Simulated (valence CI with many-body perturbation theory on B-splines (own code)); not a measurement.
Results of a calculation; reference values are marked as such.
## Sg100+: what the settings do

Method: configuration interaction combined with many-body perturbation theory (CI+MBPT): four valence electrons over a frozen Dirac-Fock core [He], a basis of 6 s, 6 p, 5 d, 3 f, 1 g functions for each j, with the one-electron correlation potential Σ1 (screened to all orders), the two-electron term Σ2, the three-electron term Σ3, Breit, model QED; selected single and double excitations, second order for the rest, scaled by the run's own slope (own B-spline code, finite nucleus).

The last digits are not significant, and no measured levels were compared; by estimate large intervals hold to a few tenths of a per cent, small ones and those within an open d or f shell to about a per cent.

The reference run has the lowest level (2s^2 2p1/2^2) J=0 and an ionisation energy of 44926.1 eV. Its largest variational space holds 7307 state functions.

Levels are named by their leading jj configuration (3d3/2^4 stands for four electrons in 3d with j = 3/2), which in mixed levels can hold well under half, so a name can repeat and another be missing. Letters in brackets count levels of one name in rising energy.

Reference levels: (2s^2 2p1/2 2p3/2) J=1 66708, (2s^2 2p1/2 2p3/2) J=2 66803, (2s 2p1/2^2 2p3/2) J=2 71111, (2s 2p1/2^2 2p3/2) J=1 72328, (2s^2 2p3/2^2) J=2 134288, (2s^2 2p3/2^2) J=0 135175, (2s 2p1/2 2p3/2^2) J=2 [a] 137614, (2s 2p1/2 2p3/2^2) J=3 137943, (2s 2p1/2 2p3/2^2) J=0 139058, (2s 2p1/2 2p3/2^2) J=2 [b] 139334, (2s 2p1/2 2p3/2^2) J=1 [a] 139342, (2s 2p1/2 2p3/2^2) J=1 [b] 139398 × 10³ cm⁻¹.

Task: Rank these changes by the mean size of the shift of these levels, smallest first.
A. screening of Σ1 on → off
B. scale of Σ1 1 → 0; hole-hole ladder in Σ2 on → off
C. correlating orbitals by l 3 3 3 2 1 → 4 4 0 0 0

Result: A (2.7 cm⁻¹), C (2400 cm⁻¹), B (6600 cm⁻¹).

Timing: 3 timed runs behind this needed 3.9 to 6.1 s of wall time each, on one thread of Arm Neoverse V1. The hosts were shared with other jobs, which can slow a run.
